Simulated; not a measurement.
Values are calculated unless marked as measured or tabulated.
Species: Fr85+. Configuration: [He]. Code: a radial shooting solver on a logarithmic mesh with Libxc functionals. Model: Dirac Kohn-Sham, LB94 model potential, spin-unpolarised, spherical densities, finite nucleus; Fermi nuclear charge, rms radius 5.6951 fm.

Normalised radial functions P(r) = r R(r) (large component), r in bohr:

```
   r/bohr * 1s1/2 (the largest magnitude, 6.82, reaches the edge; | marks zero)
0.0008982 |                  *
 0.001046 |                    *
 0.001208 |                      *
 0.001395 |                        *
 0.001624 |                           *
 0.001875 |                             *
 0.002183 |                                *
 0.002521 |                                   *
 0.002935 |                                      *
 0.003389 |                                         *
 0.003914 |                                            *
 0.004557 |                                               *
 0.005263 |                                                 *
 0.006127 |                                                   *
 0.007075 |                                                     *
 0.008171 |                                                      *
 0.009513 |                                                      *
  0.01099 |                                                     *
  0.01279 |                                                   *
  0.01477 |                                                *
  0.01706 |                                            *
  0.01986 |                                       *
  0.02293 |                                 *
   0.0267 |                           *
  0.03083 |                     *
   0.0359 |               *
  0.04146 |          *
  0.04788 |      *
  0.05574 |   *
```

1s1/2: eigenvalue -114114 eV, 0 radial nodes, <r> = 0.0147 bohr, 90 % of the charge inside 0.0271 bohr.

Run time: the calculation behind this took 0.03 s (wall time) on one thread (processor not recorded).
